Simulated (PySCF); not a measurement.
Isomers of H8OSi3. Gas-phase values, no solvent. One relaxed conformer stands for each flexible species; it need not be the lowest. Strings in code marks are SMILES.

Quantity: vertical ionisation energy (energy after one electron is removed minus that of the parent at the parent's geometry), in eV.

Case: `O[SiH]([SiH3])[SiH3]` (H–O–Si–Si torsion 57°). Geometry of `O[SiH]([SiH3])[SiH3]` (neutral, multiplicity 1, Å):

```xyz
12

O     -0.1283     0.2796     2.1025
Si    -0.1456    -0.4486     0.6112
Si     1.8812    -0.1697    -0.5417
Si    -1.9119     0.4974    -0.5944
H      0.5617     0.0148     2.7131
H     -0.3788    -1.9210     0.7378
H      1.8336    -0.9241    -1.8245
H      3.0248    -0.6842     0.2647
H      2.1335     1.2661    -0.8410
H     -3.2110     0.3223     0.1087
H     -1.6731     1.9482    -0.8181
H     -1.9862    -0.1807    -1.9183
```

Question: Predict the vertical ionisation energy (energy after one electron is removed minus that of the parent at the parent's geometry) from minus the HOMO energy of M06-2X/def2-TZVP // PBE0-D3(BJ)/def2-TZVP (PySCF).

Answer: 8.60 eV.
